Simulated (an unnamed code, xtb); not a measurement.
One start relaxed at several levels (xtb for GFN2-xTB, else the unnamed code in def2-TZVP; the unnamed code runs restricted): CH9NSi2 (intended: SMILES CN[SiH2][SiH3]), positions of C1 and N2 exchanged.

```xyz
13

C      0.2648    -1.3243     0.3608
N     -0.9790    -1.1161     1.0985
Si     1.0638     0.2571     0.0499
Si    -0.0355     1.3686    -1.5474
H     -1.4497    -2.1002     1.3053
H     -0.7887    -0.6097     2.0711
H     -1.6947    -0.5185     0.4940
H      0.9095    -1.8702     0.9770
H      2.4427     0.0209    -0.4022
H      1.0938     1.0582     1.2831
H      0.6520     2.6396    -1.8193
H     -1.4092     1.6398    -1.0991
H     -0.0697     0.5550    -2.7716
```
Charge 0, spin multiplicity 1.

Bonds lost and formed are counted against the intended structure; the exchanged start already has the final bonds and keeps them on relaxation. Bonds are judged by distance (1.2 times the sum of covalent radii, 1.32 for bridging hydrogen, 1.5 where pieces are held stiffly; atoms across a flat four-ring of two O, N, S or halogen bridges, and doubly bridged s-block atoms, are not joined).

```csv
level,first stationary point,lowering from it (kcal/mol),final structure,point group,C–N bonds (Å),C–Si bonds (Å),Si–Si bonds (Å),lowest mode (cm⁻¹),"rough cost (core-s, shared machine)"
GFN2-xTB,minimum,0.0,"lost C–H, C–H, C–H, N–Si …; formed C–Si, C–H, N–H, N–H … (bonds: 1 C–H, 1 C–N, 1 C–Si, 3 H–N, 5 H–Si, 1 Si–Si)",C1,1.521,1.833,2.305,54,-
PBE,minimum,0.0,"lost C–H, C–H, C–H, N–Si …; formed C–Si, C–H, N–H, N–H … (bonds: 1 C–H, 1 C–N, 1 C–Si, 3 H–N, 5 H–Si, 1 Si–Si)",C1,1.492,1.811,2.361,127,500
PBE0,minimum,0.0,"lost C–H, C–H, C–H, N–Si …; formed C–Si, C–H, N–H, N–H … (bonds: 1 C–H, 1 C–N, 1 C–Si, 3 H–N, 5 H–Si, 1 Si–Si)",C1,1.485,1.798,2.353,125,800
```

GFN2-xTB: Another start of this set ends 92.5 kcal/mol lower at this level ([SiH3]CN[SiH3]; C1).
PBE: Another start of this set ends 61.2 kcal/mol lower at this level (the intended structure, SMILES CN[SiH2][SiH3]; C1).
PBE0: Another start of this set ends 63.7 kcal/mol lower at this level (the intended structure, SMILES CN[SiH2][SiH3]; C1).
